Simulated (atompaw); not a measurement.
**Building the PAW (atompaw) potential for Al (Z = 13) (PBEsol, scalar-relativistic).**

Al (Z = 13), PAW, made with atompaw 4.2.0.5 (PBEsol, scalar-relativistic). Core [He], reference 2s2 2p6 3s2 3p1. Waves: 2s (bound): rc 0.85 bohr; 3s (bound): rc 1.35 bohr; 2p (bound): rc 0.75 bohr; 3p (bound): rc 1.25 bohr. Local part: ultrasoft scheme with l = 2 at 0 Ry, radius 1.00 bohr. Core correction: smooth core density matched at 0.90 bohr. Augmentation charge: besselshape compensation charge, radius 1.20 bohr; PAW radius 1.35 bohr; waves and projectors: custom rrkj vanderbiltortho.

All-electron outer shells of the reference configuration (PBEsol, scalar-relativistic, ld1.x):

```tsv
shell	level (eV)	outermost node (bohr)	outermost maximum (bohr)
1s	-1507.83	–	0.08
2s	-107.85	0.16	0.50
2p	-69.54	–	0.43
3s	-7.71	0.80	2.09
3p	-2.69	0.82	2.64
```

Problem. Does the generator finish with these settings?

Solution. No. atompaw 4.2.0.5 stopped with "atompaw: The overlap operator has at least one negative eigenvalue!": the overlap operator built from these waves and projectors is not positive definite.

Time and hardware: the atompaw run behind this lasted 2.4 s of wall time on one thread (processor not recorded).
